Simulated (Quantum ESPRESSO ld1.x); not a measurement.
Values are calculated unless marked as measured or tabulated.
All-electron atom: Cm14+ in [Hg] 6p2 (not the ground configuration). Code: ld1.x of Quantum ESPRESSO 7.5. Model: scalar-relativistic Kohn-Sham, LDA (Slater exchange, VWN5 correlation), spin-polarised, spherical densities, point nucleus; open shells are filled with parallel spins first.

Normalised radial functions P(r) = r R(r), r in bohr:

r	6s up
0.0009226	0.0912
0.001065	0.0993
0.001221	0.1073
0.00141	0.1160
0.001628	0.1249
0.00188	0.1339
0.002154	0.1423
0.002488	0.1507
0.002873	0.1583
0.003318	0.1647
0.003802	0.1692
0.00439	0.1715
0.00507	0.1707
0.005856	0.1660
0.006709	0.1570
0.007748	0.1418
0.008948	0.1199
0.01033	0.0908
0.01184	0.0562
0.01367	0.0124
0.01579	-0.0377
0.01824	-0.0919
0.02089	-0.1436
0.02413	-0.1938
0.02787	-0.2330
0.03218	-0.2533
0.03687	-0.2482
0.04258	-0.2108
0.04918	-0.1376
0.05679	-0.0319
0.06507	0.0875
0.07514	0.2148
0.08678	0.3151
0.1002	0.3567
0.1148	0.3190
0.1326	0.1893
0.1531	-0.0150
0.1769	-0.2452
0.2026	-0.4212
0.234	-0.4920
0.2703	-0.3963
0.3121	-0.1387
0.3576	0.1910
0.413	0.5179
0.4769	0.6938
0.5508	0.6274
0.6311	0.3332
0.7288	-0.1437
0.8417	-0.6459
0.972	-1.0198
1.114	-1.1650
1.286	-1.0877
1.485	-0.8432
1.715	-0.5445
1.965	-0.3021
2.27	-0.1322
2.621	-0.0460
3.027	-0.0123
3.468	-0.0027
4.005	-0.0004

6s up: eigenvalue -272.65 eV, 5 radial nodes at r = 0.0142, 0.0590, 0.152, 0.331, 0.700 bohr, <r> = 1.16 bohr, 90 % of the charge inside 1.61 bohr.

Cost: the run behind this needed 0.97 s (wall time) on one thread of Intel Xeon at 2.6 GHz. The host was shared with other jobs.
